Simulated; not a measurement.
All-electron atom: Sg43+ in [Kr] 4d10 4f14 5s2 5p1 (not the ground configuration). Method: scalar-relativistic Kohn-Sham, r2SCAN, spin-unpolarised, spherical densities, finite nucleus; meta-GGA in the generalised Kohn-Sham scheme; Fermi nuclear charge, rms radius 5.97 fm (estimated from 0.836 A^(1/3) + 0.57 fm); computed with a radial shooting solver on a logarithmic mesh with Libxc functionals.

Unscreened Slater integrals over Kohn-Sham orbitals (hartree).

F0(5p,5p): 1.7459
F2(5p,5p): 0.93248
F0(5p,5s): 1.8215
G1(5p,5s): 1.1765
F0(5p,4f): 2.1255
F2(5p,4f): 0.71793
G2(5p,4f): 0.20914
G4(5p,4f): 0.20117
F0(5p,4d): 2.1041
F2(5p,4d): 0.74659
G1(5p,4d): 0.21088
G3(5p,4d): 0.21731
F0(5s,5s): 1.9149
F0(5s,4f): 2.2846
G3(5s,4f): 0.26712
F0(5s,4d): 2.2591
G2(5s,4d): 0.29322
F0(4f,4f): 3.4076
F2(4f,4f): 1.8039
F4(4f,4f): 1.1768
F6(4f,4f): 0.86090
F0(4f,4d): 3.2641
F2(4f,4d): 1.6262
F4(4f,4d): 1.0556
G1(4f,4d): 1.6968
G3(4f,4d): 1.1603
G5(4f,4d): 0.84926
F0(4d,4d): 3.1889
F2(4d,4d): 1.6252
F4(4d,4d): 1.1028

Derived for the open shells (J is the average intra-shell exchange parameter used in DFT+U). 5p: J = F2/5 = 0.1865 hartree.

The run behind this took 0.13 s of wall time on one thread (processor not recorded).
